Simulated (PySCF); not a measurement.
NICS in isomers of C6H11NSi2.

NICS is the negative of the GIAO shielding at a point without a nucleus: at the ring centre (0) and 1 Å above and below it (1); zz is the component along the ring normal. Level: GIAO PBE0/pcSseg-1 (PySCF, non-relativistic, gas phase) on the GFN2-xTB geometries, one conformer each. Atom numbers follow the mapped SMILES.

**Question.** Order these rings by mean NICS(1)zz, lowest (most negative) first (ppm).
A. ring C7–C8–C9 in `[N:1]#[C:2][Si@H:3](/[CH:4]=[CH:5]\[SiH3:6])[CH:7]1[CH2:8][CH2:9]1`
B. ring N5–C6–C7–C8–C9 in `[SiH3:1]/[CH:2]=[CH:3]/[SiH2:4][n:5]1[cH:6][cH:7][cH:8][cH:9]1`
C. ring C5–C6–C7–C8–C9 in `[SiH3:1][N:2]([SiH3:3])[CH:4]=[C:5]1[CH:6]=[CH:7][CH:8]=[CH:9]1`
D. ring C4–C5–C8–Si9 in `[N:1]#[C:2][CH2:3][C:4]1=[C:5]([CH2:6][SiH3:7])[CH2:8][SiH2:9]1`

**Answer.** B (-29.7), A (-25.1), C (-14.8), D (2.6).

```json
{"SMILES": "[SiH3]/C=C/[SiH2]n1cccc1", "ring": "5-membered ring with N; formal bonds all aromatic", "NICS(0)": "-12.8", "NICS(1)": "-11.0", "NICS(1)zz": "-29.7", "HOMA": "0.84", "rms pucker (Å)": "0.00", "ring atoms with four or more neighbours": "0"}
{"SMILES": "N#C[Si@H](/C=C\\[SiH3])C1CC1", "ring": "3-membered carbocycle; formal bonds all single", "NICS(0)": "-45.4", "NICS(1)": "-9.0", "NICS(1)zz": "-25.1", "HOMA": "–", "rms pucker (Å)": "0.00", "ring atoms with four or more neighbours": "3"}
{"SMILES": "[SiH3]N([SiH3])C=C1C=CC=C1", "ring": "5-membered carbocycle; formal bonds 2 double, 3 single", "NICS(0)": "-5.0", "NICS(1)": "-7.1", "NICS(1)zz": "-14.8", "HOMA": "0.32", "rms pucker (Å)": "0.00", "ring atoms with four or more neighbours": "0"}
{"SMILES": "N#CCC1=C(C[SiH3])C[SiH2]1", "ring": "4-membered ring with Si; formal bonds 1 double, 3 single", "NICS(0)": "-1.1", "NICS(1)": "-2.9", "NICS(1)zz": "2.6", "HOMA": "–", "rms pucker (Å)": "0.01", "ring atoms with four or more neighbours": "2"}
```

NICS(0) gives another order. The isotropic NICS(1) gives the same order. HOMA uses Krygowski's 1993 parameters; it is left out where a ring has a four-coordinate atom, a triple bond, no multiple bond or a kind of bond without parameters. NICS(1) and NICS(1)zz are means over the two faces.

Cost: 4 timed runs behind this (PBE0/pcSseg-1 NMR shielding; inputs of 20 atoms) needed 47 s to 2.8 min of wall time each, on one thread of Intel Xeon at 2.5 GHz or Intel Xeon at 2.7 GHz (where recorded). Some hosts were shared with other jobs, which can slow a run.
